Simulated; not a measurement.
The numbers below are computed, except where a source is named.
Species: Cm. Configuration: [Hg] 5f7 6p4 6d1 7s2 7d2 (not the ground configuration).

Level of theory: Dirac Kohn-Sham, BLYP, spin-unpolarised, spherical densities, finite nucleus; open shells fill j = l - 1/2 first; Fermi nuclear charge, rms radius 5.8153 fm (a radial shooting solver on a logarithmic mesh with Libxc functionals).

Energy parts (eV):
part                       energy
total                  -852771.65
kinetic                1068372.90
electron-nucleus      -2221614.93
Hartree                 314590.15
exchange-correlation    -14119.77

Orbitals (lengths in bohr, moments of r in powers of bohr):
| orbital | occ. | eigenvalue (eV) | <r^2> | small-component weight |
|---|---|---|---|---|
| 1s1/2 | 2 | -128385.7 | 0.0002319 | 1.41e-01 |
| 2s1/2 | 2 | -24388.11 | 0.003390 | 3.35e-02 |
| 2p1/2 | 2 | -23583.60 | 0.002309 | 3.37e-02 |
| 2p3/2 | 4 | -18843.38 | 0.003468 | 2.79e-02 |
| 3s1/2 | 2 | -6252.560 | 0.02196 | 1.16e-02 |
| 3p1/2 | 2 | -5878.649 | 0.01961 | 1.15e-02 |
| 3p3/2 | 4 | -4774.315 | 0.02568 | 9.85e-03 |
| 3d3/2 | 4 | -4179.117 | 0.01916 | 9.74e-03 |
| 3d5/2 | 6 | -3960.571 | 0.02076 | 9.33e-03 |
| 4s1/2 | 2 | -1644.425 | 0.1009 | 4.27e-03 |
| 4p1/2 | 2 | -1472.288 | 0.09998 | 4.17e-03 |
| 4p3/2 | 4 | -1178.188 | 0.1265 | 3.52e-03 |
| 4d3/2 | 4 | -903.7426 | 0.1245 | 3.30e-03 |
| 4d5/2 | 6 | -850.4489 | 0.1327 | 3.15e-03 |
| 4f5/2 | 6 | -489.0317 | 0.1232 | 2.81e-03 |
| 4f7/2 | 8 | -474.6439 | 0.1271 | 2.75e-03 |
| 5s1/2 | 2 | -384.6977 | 0.4219 | 1.43e-03 |
| 5p1/2 | 2 | -315.4135 | 0.4533 | 1.33e-03 |
| 5p3/2 | 4 | -242.1381 | 0.5739 | 1.10e-03 |
| 5d3/2 | 4 | -140.2112 | 0.7081 | 8.93e-04 |
| 5d5/2 | 6 | -129.2717 | 0.7584 | 8.41e-04 |
| 6s1/2 | 2 | -68.5583 | 1.989 | 3.59e-04 |
| 6p1/2 | 2 | -47.6263 | 2.435 | 2.94e-04 |
| 6p3/2 | 2 | -35.0142 | 3.234 | 2.22e-04 |
| 5f5/2 | 6 | -20.3497 | 1.644 | 4.36e-04 |
| 5f7/2 | 1 | -18.8936 | 1.732 | 4.17e-04 |
| 6d3/2 | 1 | -11.4730 | 6.364 | 1.12e-04 |
| 7s1/2 | 2 | -11.0776 | 11.33 | 6.69e-05 |
| 6d5/2 | 0 | -10.4491 | 6.951 | 1.03e-04 |
| 7p1/2 | 0 | -6.5214 | 16.37 | 4.68e-05 |
| 7p3/2 | 0 | -4.8410 | 22.09 | 3.54e-05 |
| 7d3/2 | 2 | -0.9996 | 71.05 | 1.10e-05 |
| 7d5/2 | 0 | -0.9198 | 76.63 | 1.02e-05 |

The highest occupied level is 7d3/2 at -1.000 eV. The configuration is held as typed, so some empty levels lie below it. The density falls to 0.001 e/bohr^3 at r = 5.33 bohr.

Time and hardware: the run behind this took 0.31 s on one thread (processor not recorded).
